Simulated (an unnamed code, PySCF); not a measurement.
C2H9NOSi2, SMILES C(O[SiH3])/C=N\[SiH3]. Atoms are numbered in the order given.

```xyz
15

Si    -2.6859    -0.1715     0.9372
N     -1.7036     0.6937    -0.2181
C     -0.5832     0.4624    -0.7589
C      0.3051    -0.7533    -0.5736
O      1.6425    -0.4890    -0.9258
Si     2.7149     0.3069     0.0825
H     -2.0767    -1.3935     1.5672
H     -3.9259    -0.5881     0.2213
H     -3.0359     0.7870     2.0226
H     -0.1647     1.1890    -1.4917
H      0.2102    -1.1450     0.4598
H     -0.0691    -1.5485    -1.2475
H      2.2636     1.7055     0.3615
H      2.8264    -0.4183     1.3865
H      4.0191     0.3186    -0.6272
```

Geometry: r2SCAN-D4/def2-SVP. The structure was generated by enumeration; whether it is a known compound was not checked. Other conformers were not sampled.

Vertical ionisation energy (IE) and electron affinity (EA) in eV. Rows of orbital energies are one-electron estimates. Where ΔSCF, EOM or ADC give a negative EA the extra electron is unbound and the value depends on the basis.

```json
[
 {"level": "−ε(HOMO), −ε(LUMO), PBE0/def2-TZVP (PySCF)", "IE": "7.01", "EA": "1.12"},
 {"level": "−ε(HOMO), −ε(LUMO), PBE/def2-TZVP (PySCF)", "IE": "[?]", "EA": "[?]"},
 {"level": "ΔSCF, PBE0/def2-SVPD (unnamed code), final states of multiplicity 2 and 2", "IE": "8.89", "EA": "-0.54"},
 {"level": "ΔSCF, PBE/def2-SVPD (unnamed code), final states of multiplicity 2 and 2", "IE": "8.54", "EA": "-0.34"}
]
```

Task: Fill in the missing entries. (Estimate from the structure and the level; the computed values follow.)

Result: 
- −ε(HOMO), −ε(LUMO), PBE/def2-TZVP (PySCF), IE: 5.65
- −ε(HOMO), −ε(LUMO), PBE/def2-TZVP (PySCF), EA: 2.18

Task: What vertical singlet–triplet gap does ΔSCF give with PBE0/def2-SVPD (unnamed code) and with PBE/def2-SVPD (unnamed code)? (An estimate is asked for; the answer gives what the named calculation found.)

Result: 3.35 and 3.28 eV (triplet above singlet where positive).
